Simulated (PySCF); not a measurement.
**Spin-rotation constants: `N#CC[C@H]1C=C1F`, C₅H₄FN**

Cartesian coordinates in Å; atom numbers follow the order of the lines, from 1:
```xyz
11

N     2.3948    1.8683    0.3172
C     1.7907    0.9375    0.0444
C     1.0107   -0.2298   -0.2847
C    -0.2975   -0.2339    0.5011
C    -1.5158    0.5120   -0.0332
C    -1.5376   -0.7815   -0.1011
F    -2.1481   -1.8949   -0.4445
H     1.6011   -1.1195   -0.0448
H     0.8095   -0.2217   -1.3596
H    -0.1465   -0.2968    1.5763
H    -1.9559    1.4631   -0.1971
```

Theory: GIAO PW91/cc-pVDZ magnetisability, rotational g tensor and spin-rotation constants, non-relativistic, gas phase (PySCF 2.14.0). Geometry: GFN2-xTB.

(1) Give the nuclear spin-rotation constants along the inertial axes (H = +C I·J) beside the isotropic shieldings.

## Answers

(1) Rotational constants 10.0857, 1.2763, 1.1811 GHz. A star marks the isotopologue with that one atom substituted, in its own axes.
```tsv
atom	isotope	Caa (kHz)	Cbb (kHz)	Ccc (kHz)	mean (kHz)	σ (ppm)
N1	14N	0.535	0.220	0.237	0.331	3.8
F7	19F	12.274	1.799	0.296	4.790	302.9
H8	1H	-1.173	0.024	-0.104	-0.418	28.9
H9	1H	-1.093	-0.152	0.026	-0.406	30.0
H10	1H	-0.977	-0.144	0.038	-0.361	29.0
H11	1H	-1.144	0.072	-0.110	-0.394	26.6
C2	13C*	0.732	0.415	0.468	0.538	87.0
C3	13C*	1.441	0.194	0.156	0.597	167.4
C4	13C*	1.956	0.203	0.134	0.764	159.1
C5	13C*	2.473	0.315	0.189	0.992	117.5
C6	13C*	4.848	0.292	0.335	1.825	42.9
```
For the geometry as given, no vibrational averaging.

Time and hardware: the PySCF run behind this (11 atoms in its input) took 16 s of wall time on one thread of Arm Neoverse V1, with a peak memory of 0.47 GiB. The host was shared with other jobs, which can slow a run.
